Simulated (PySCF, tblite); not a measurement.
Isomers of C5H7N2O (doublet state), one GFN2-xTB conformer each. Single-point energies are computed at B3LYP/pcH-1 (PySCF, gas phase, no added dispersion term), electronic only. GFN2-xTB treats the open shell by occupation alone, and not every SCF solution was tested for stability.

Problem. Rank them by B3LYP/pcH-1 energy, lowest first (kJ/mol).
A. `[CH2:1][C@H:2]([C:3]#[N:4])[C:5](=[O:6])[NH:7][CH3:8]` (doublet state) with H–C1–C2–C3 41° and -150°, C1–C2–C5–O6 -98°, C2–C5–N7–C8 -178°
B. `[CH3:1][C:2]([CH3:3])[c:4]1[n:5][cH:6][n:7][o:8]1` (doublet state) with C1–C2–C4–N5 0°
C. `[CH2:1][CH2:2][C@H:3]([C:4]#[N:5])[C:6]([NH2:7])=[O:8]` (doublet state) with H–C1–C2–C3 -78° and 91°, C1–C2–C3–C4 -63°, C2–C3–C6–N7 88°, C3–C6–N7–H 11° and 179°

Solution. C (0.0), A (24.2), B (50.2).

As drawn, the lowest has an N–H bond, which the highest lacks; the highest has an N–O linkage, which the lowest lacks. GFN2-xTB itself gives, in the same order: 137.3, 122.4, 0.0. GFN2-xTB puts C[C](C)c1ncno1 lowest instead; measured from each level's own lowest isomer, the values differ by up to 137.3 kJ/mol ([CH2]C[C@H](C#N)C(N)=O: 137.3 against 0.0).

Problem. What happens when harmonic zero-point energies from GFN2-xTB frequencies are added?

Solution. 
```csv
SMILES,ZPE (kJ/mol),electronic (kJ/mol),with ZPE (kJ/mol)
[CH2]C[C@H](C#N)C(N)=O,292.3,0.0,0.0
[CH2][C@H](C#N)C(=O)NC,292.2,24.2,24.1
C[C](C)c1ncno1,300.9,50.2,58.8
```

The zero-point energies span 8.7 kJ/mol. The order is unchanged.

Wall time of the runs with 15 atoms in the input: PySCF (3 runs), 63 to 76 s each. They ran on one thread of Arm Neoverse V1 or Arm Neoverse V2. The hosts were shared with other jobs, which can slow a run.
